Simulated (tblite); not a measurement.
Compound: C₃H₈BFS.
SMILES with atom numbers: `[CH3:1][BH:2][S:3][C@@H:4]([CH3:5])[F:6]` (hydrogens: H7, H8, H9 on C1; H10 on B2; H11 on C4; H12, H13, H14 on C5)

Computed with GFN2-xTB (tblite), gas phase: L-BFGS steps from a force-field or distance-geometry start until the largest atomic force falls under 0.01 eV/Å.

At the end of the run (lengths in Å): B2–S3 1.768, S3–C4 1.847, C1–B2 1.573, B2–H10 1.170, C4–C5 1.513, C5–H12 1.086, C1–H8 1.087, B2–S3–C4 103.5°, S3–C4–C5 112.1°, C1–B2–S3 119.4°, S3–C4–F6 109.7°, C1–B2–S3–C4 -179°, B2–S3–C4–C5 -73°, H10–B2–C1–H7 55°, H10–B2–S3–C4 0°.

**Question.** These geometries were met on the way; a selection of coordinates is given. Order them by energy above the end point, lowest first.
A. B2–S3 1.805, S3–C4 1.847, C1–B2 1.592, B2–H10 1.182, C4–C5 1.520, C5–H12 1.089, C1–H8 1.097, B2–S3–C4 113.5°, S3–C4–C5 119.7°, C1–B2–S3 112.1°, S3–C4–F6 106.7°, C1–B2–S3–C4 -153°, B2–S3–C4–C5 -57°, H10–B2–C1–H7 -11°, H10–B2–S3–C4 31°
B. B2–S3 1.787, S3–C4 1.859, C1–B2 1.586, B2–H10 1.176, C4–C5 1.508, C5–H12 1.084, C1–H8 1.092, B2–S3–C4 108.3°, S3–C4–C5 118.3°, C1–B2–S3 116.0°, S3–C4–F6 109.5°, C1–B2–S3–C4 -158°, B2–S3–C4–C5 -59°, H10–B2–C1–H7 2°, H10–B2–S3–C4 17°
C. B2–S3 1.819, S3–C4 1.878, C1–B2 1.554, B2–H10 1.155, C4–C5 1.493, C5–H12 1.082, C1–H8 1.092, B2–S3–C4 114.6°, S3–C4–C5 114.4°, C1–B2–S3 114.2°, S3–C4–F6 108.7°, C1–B2–S3–C4 -149°, B2–S3–C4–C5 -66°, H10–B2–C1–H7 -21°, H10–B2–S3–C4 56°
D. B2–S3 1.774, S3–C4 1.850, C1–B2 1.577, B2–H10 1.173, C4–C5 1.513, C5–H12 1.086, C1–H8 1.087, B2–S3–C4 104.6°, S3–C4–C5 114.1°, C1–B2–S3 119.0°, S3–C4–F6 109.1°, C1–B2–S3–C4 -163°, B2–S3–C4–C5 -63°, H10–B2–C1–H7 9°, H10–B2–S3–C4 11°
E. B2–S3 1.871, S3–C4 1.807, C1–B2 1.606, B2–H10 1.197, C4–C5 1.531, C5–H12 1.106, C1–H8 1.105, B2–S3–C4 113.3°, S3–C4–C5 111.3°, C1–B2–S3 115.4°, S3–C4–F6 113.7°, C1–B2–S3–C4 -149°, B2–S3–C4–C5 -73°, H10–B2–C1–H7 -30°, H10–B2–S3–C4 70°

**Answer.** D (0.099 eV), B (0.181 eV), A (0.304 eV), C (0.524 eV), E (0.867 eV).

```tsv
step	E above end (eV)	rms distance from the end, all atoms (Å)	largest force (eV/Å)	rms shift of all bonds from the end (Å)
22	0.099	0.337	0.435	0.004
18	0.181	0.443	0.374	0.008
8	0.304	0.544	0.444	0.013
2	0.524	0.572	0.786	0.019
0	0.867	0.583	1.668	0.035
```

Rows stand in the order of the answer.

Time and hardware: the GFN2-xTB geometry optimisation behind this (14 atoms in its input) needed 0.48 s (wall time) on one thread of Arm Neoverse V2, with a peak memory of 0.18 GiB. The host was shared with other jobs.
